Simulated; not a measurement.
Vertical ionisation energy (eV) of eight silicon and germanium compounds: PBE beside CAM-B3LYP, computed with an electronic-structure code for isolated molecules in the bases named; differences from unrounded values. The eight are the first of their class met in an unordered collection, after screening for sound electronic states; none was chosen by its value. Functionals give these values as differences of separate SCF runs (ΔSCF), EOM-CCSD as a root; each molecule has one DFT geometry for both levels.

```json
[
 {"molecule": "B(Cl)(OMe)(SiH3) (CH6BClOSi), SMILES COB([SiH3])Cl", "basis": "def2-SVPD", "CAM-B3LYP": "10.36", "PBE": "9.79", "difference": "-0.58"},
 {"molecule": "F3H3Si2, SMILES [SiH2](F)[SiH](F)F", "basis": "def2-SVPD", "CAM-B3LYP": "11.24", "PBE": "10.62", "difference": "-0.62"},
 {"molecule": "BGeH₅O₂, SMILES O[B]([GeH3])O", "basis": "def2-SVPD", "CAM-B3LYP": "10.47", "PBE": "9.95", "difference": "-0.52"},
 {"molecule": "ClH6NOSi2, SMILES O[Si@H](Cl)N[SiH3]", "basis": "def2-TZVPD", "CAM-B3LYP": "10.10", "PBE": "9.55", "difference": "-0.56"},
 {"molecule": "GeH6O2Si, SMILES [OH][GeH]([OH])[SiH3]", "basis": "def2-SVPD", "CAM-B3LYP": "10.39", "PBE": "9.78", "difference": "-0.61"},
 {"molecule": "C3H7NSi, SMILES C=C=CN[SiH3]", "basis": "def2-SVPD", "CAM-B3LYP": "8.01", "PBE": "7.83", "difference": "-0.17"},
 {"molecule": "C₃H₁₀Si₂, SMILES [SiH3][C@H]1C[C@@H]1[SiH3]", "basis": "def2-SVPD", "CAM-B3LYP": "10.21", "PBE": "9.68", "difference": "-0.53"},
 {"molecule": "C2H9ClOSi2, SMILES C[SiH2]O[Si@@H](C)Cl", "basis": "def2-SVPD", "CAM-B3LYP": "10.52", "PBE": "9.57", "difference": "-0.95"}
]
```

PBE lies below CAM-B3LYP in 8 and above it in 0 of the eight; the mean signed difference is -0.57 and the largest -0.95 eV.
